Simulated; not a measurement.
Species: Ne. Configuration: [Ne].

Method: non-relativistic Kohn-Sham, PBE, spin-polarised, spherical densities, point nucleus; computed with a radial shooting solver on a logarithmic mesh with Libxc functionals.

Energy parts (eV):
part                     energy
total                 -3506.634
kinetic                3498.368
electron-nucleus      -8459.956
Hartree                1791.682
exchange-correlation   -336.728

Orbitals (lengths in bohr, moments of r in powers of bohr; <r^-3> diverges for s and p1/2; r(max) is where P^2 peaks; r(90%) holds 90 % of the orbital's charge):
| orbital | occ. | eigenvalue (eV) | r(90%) | r(max) | <r^-3> |
|---|---|---|---|---|---|
| 1s | 2 | -829.6571 | 0.283 | 0.1029 | - |
| 2s | 2 | -36.2778 | 1.45 | 0.6823 | - |
| 2p | 6 | -13.3473 | 1.74 | 0.6224 | 11.23 |

The highest occupied level is 2p at -13.347 eV. The density falls to 0.001 e/bohr^3 at r = 2.98 bohr. Virial ratio -V/T = 2.00236.

Timing: the calculation behind this took 1 s on one thread (processor not recorded).
